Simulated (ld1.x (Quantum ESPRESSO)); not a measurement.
## What one change does to a pseudopotential (At, TM)

At, norm-conserving Troullier–Martins (Kleinman–Bylander form), made with ld1.x (Quantum ESPRESSO) 7.5 (PBE, scalar-relativistic). Core [Xe] 4f14, reference 5d10 6s2 6p5. Waves: 6s (bound): rc 1.60 bohr; 6p (bound): rc 2.00 bohr; 5d (bound): rc 1.80 bohr. Local part: the d channel. Core correction: a·sin(br)/r model core inside 1.10 bohr.

All-electron outer shells of the reference configuration (PBE, scalar-relativistic, ld1.x):

```tsv
shell	level (eV)	outermost node (bohr)	outermost maximum (bohr)
5s	-186.52	0.43	0.74
5p	-116.83	0.46	0.82
5d	-39.62	0.49	0.97
6s	-19.37	0.93	1.70
6p	-6.67	1.07	2.19
```

Change: wave 6s (bound): rc 1.60 bohr becomes 6s (bound): rc 2.26 bohr.

Cutoffs: the cutoffs (Ry, on a coarse ladder) from which the occupation-weighted sum of valence levels, in a spherical-Bessel basis at the reference potential, stays within 10 and 1 mRy of its value at 400 Ry; they do not see the model core or the augmentation charge, which bear on the density cutoff. Errors are all-electron minus pseudo energies relative to the spin-unpolarised reference configuration.

Question: What does the change do?

Answer: The potential gets softer (70 Ry and 110 Ry → 60 Ry and 100 Ry); both files keep a bound ghost (p, s); of the 6 tests that both files solve, the error grows in 1 and shrinks in 0 by more than 15 % and 0.3 meV (median size 10.7 → 15.0 meV). A larger radius leaves more room for a smooth pseudo-wave, so fewer plane waves are needed.

| quantity | base | changed |
| --- | --- | --- |
| cutoff, loose | 70 Ry | 60 Ry |
| cutoff, tight | 110 Ry | 100 Ry |
| loose cutoff by channel (10 mRy a level) | s 30 Ry, p 10 Ry, d 50 Ry | s 21 Ry, p 10 Ry, d 50 Ry |
| bound ghosts | s, p | s, p |
| tests counted (converged, no solver errors) | 6 of 7 | 6 of 7 |
| error for 5d10 6s2 6p4, meV [ΔE 10.48 eV] | -7.6 | -7.6 |
| error for 5d10 6s2 6p3, meV [ΔE 29.19 eV] | -24 | -24 |
| error for 5d10 6s2 6p2, meV [ΔE 56.81 eV] | -47 | -45 |
| error for 5d10 6s1 6p6, meV [ΔE 12.87 eV] | -14 | -22 |
| error for 5d10 6s2 6p4.5, meV [ΔE 4.27 eV] | -2.7 | -2.7 |
| error for 5d10 6s2 6p5.3, meV [ΔE -1.68 eV] | +0.6 | +0.6 |

Base: Tests not counted: 5d9 6s2 6p5 (solver errors, printed error -2182 eV). Changed file: Tests not counted: 5d9 6s2 6p5 (pseudo-atom not self-consistent, printed error -2192 eV). A true bound ghost makes a file unfit for plane-wave use even where its test errors are small: the radial tests pick states by their node count and pass the ghost by. Where a test does run into it, the solver fails or the error is huge.

Of two timed runs behind this, the shorter needed 1.6 s of wall time and the longer 2.8 s, on one thread (processor not recorded).
